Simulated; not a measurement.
The gradient vanishes at this geometry of CH5NSi, reached from a start meant as CH5NSi (point group Cs).

```xyz
8

C      1.8217    -0.1411     0.3472
N      0.5632    -0.4484     0.6231
Si    -0.8713     0.1589    -0.2825
H      0.4225    -1.0816     1.4173
H      1.7865     0.5518    -0.5398
H     -0.8789     1.6450    -0.1823
H     -0.7279    -0.2682    -1.7022
H     -2.1159    -0.4165     0.3192
```
Charge 0, spin multiplicity 1.

A frequency calculation with PBE/def2-TZVP, restricted as run follows. What does it show?

Minimum. Harmonic wavenumbers (cm⁻¹): 70, 256, 449, 574, 671, 753, 900, 901, 908, 1080, 1223, 1380, 1412, 2152, 2196, 2205, 2752, 3351. Another start of this set ends 159.5 kJ/mol lower at this level (the intended structure, SMILES C=N[SiH3]; Cs).
